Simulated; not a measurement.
Reactions of `[CH3][Ge][Br]`.

Computed with an electronic-structure code on PBE0-D4/def2-TZVP structures; ΔE is electronic, products minus reactants. CBS: MP2 limit from def2 TZ/QZ plus the TZ coupled-cluster correction, frozen cores. This one scheme is used for every species. DFT in def2-TZVPP. Triplets are unrestricted, without spin–orbit coupling. For Br, Ge outer-core shells are correlated without core-valence functions, which leaves a few kJ/mol of doubt a bond. Scalar relativity is left out up to krypton. One conformer a species, not always the lowest.

| reaction | r2SCAN-D4 (kJ/mol) |
| --- | --- |
| `[CH3][Ge][Br]` + HCl → `[CH3][Ge][Cl]` + HBr | 10 |
| `[CH3][Ge][Br]` + H–F → `[CH3][Ge][F]` + HBr | 23 |
| `[CH3][Ge][Br]` → `[CH2]` (triplet) + `[GeH][Br]` | 459 |
| `[CH3][Ge][Br]` + H₂O → `[OH][Ge][Br]` + CH₄ | -125 |
| `[CH3][Ge][Br]` + NH₃ → `[CH3][Ge][NH2]` + HBr | 65 |
| `[CH3][Ge][Br]` + H₂O → `[CH3][Ge][OH]` + HBr | 53 |
| `[CH3][Ge][Br]` + NH₃ → `[NH2][Ge][Br]` + CH₄ | -102 |
| `[CH3][Ge][Br]` + `O[SiH](O)[SiH3]` → `CO[SiH](O)[SiH3]` + `[GeH][Br]` | 99 |
| `[CH3][Ge][Br]` + `CO[SiH](O)Br` → `CO[SiH](Br)OC` + `[GeH][Br]` | 103 |
| `[CH3][Ge][Br]` + H₂ → `[GeH][Br]` + CH₄ | -23 |

**Question.** Give the CCSD(T)/CBS values in the same order. (Best estimate.)

**Answer.** The calculation gave: 11, 29, 483, -111, 63, 56, -94, 103, 107, -20 kJ/mol.

Largest T1 diagnostic: 0.014, for `[CH3][Ge][OH]`.

Wall-clock times of runs on species here (2 to 13 atoms): PBE0-D4/def2-TZVPP single point (20 runs), 0.05 to 5.5 s each on 2 to 4 threads, plus one NVIDIA H100 GPU for one of the runs; PBE0-D4/def2-TZVP vibrational analysis (18 runs), 0.15 s to 4.1 min each on 2 to 4 threads, plus one NVIDIA H100 GPU for one of the runs. The processor was AMD EPYC 7R13 (where recorded). Some hosts and some GPUs were shared, and the program was a development build.
